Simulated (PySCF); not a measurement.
Species: Ti(C5H4Me)(NH2)3, C6H13N3Ti (singlet state).
SMILES: `C[c-]12->[Ti+]345([NH2])([NH2])([NH2])<-[cH]([cH]->3[cH]->41)[cH]->52`

The closed-shell ground state was solved at several levels (PySCF, density fitting, gas phase, non-relativistic). Geometry: PBE0-D3(BJ)/def2-SVP; no solvent, vibrations or thermal averaging.

```tsv
level	basis functions	total energy (Eh)	HOMO (eV)	LUMO (eV)	gap (eV)	dipole (D)
PBE/pcJ-1 (pcSseg-1 on Ti)	418	-1249.5185	-5.07	-1.27	3.80	0.78
PBE0/def2-SVPD	318	-1249.2678	-6.48	-0.49	5.99	0.24
B3LYP/pcSseg-1 (pcSseg-2 on Ti)	291	-1250.3005	-6.14	-0.56	5.58	0.42
PBE/pcSseg-1 (pcSseg-2 on Ti)	291	-1249.5674	-5.14	-1.29	3.85	0.64
```

**Question.** What might PBE0/pcSseg-1 (pcSseg-2 on Ti) (291 basis functions) give for the same quantities?

**Answer.** Total energy -1249.5992 Eh, HOMO -6.38 eV, LUMO -0.30 eV, gap 6.08 eV, dipole 0.40 D.

**Question.** Over all these levels, which gives the widest orbital gap and which the narrowest?

**Answer.** PBE0/pcSseg-1 (pcSseg-2 on Ti) (global hybrid, 25 % exact exchange) has the widest, 6.08 eV, and PBE/pcJ-1 (pcSseg-1 on Ti) (GGA) the narrowest, 3.80 eV. Functional and basis both differ between the two, so the spread mixes both effects.

**Question.** In the pcSseg-1 (pcSseg-2 on Ti) basis, how does the gap go with the fixed share of exact exchange?

**Answer.** PBE (0 %) 3.85 eV; B3LYP (20 %) 5.58 eV; PBE0 (25 %) 6.08 eV. Each rise in the share widens the gap here.

**Question.** How far do the dipole and the HOMO energy spread over the levels?

**Answer.** The dipole runs from 0.24 to 0.78 D (mean 0.50 D) and the HOMO from -6.48 to -5.07 eV.

Wall times with 23 atoms in the input: B3LYP/pcSseg-1 Ti:pcSseg-2 NMR shielding, 28 s; PBE0/pcSseg-1 Ti:pcSseg-2 NMR shielding, 38 s; PBE/pcSseg-1 Ti:pcSseg-2 NMR shielding, 43 s; PBE/pcJ-1 Ti:pcSseg-1 indirect spin-spin coupling, 48 s; TDDFT PBE0/def2-SVPD, 54 s. They ran on 2 threads of AMD EPYC 9R45. The times give a sense of scale, and aren't a controlled comparison. The hosts were shared, so the times are rough.
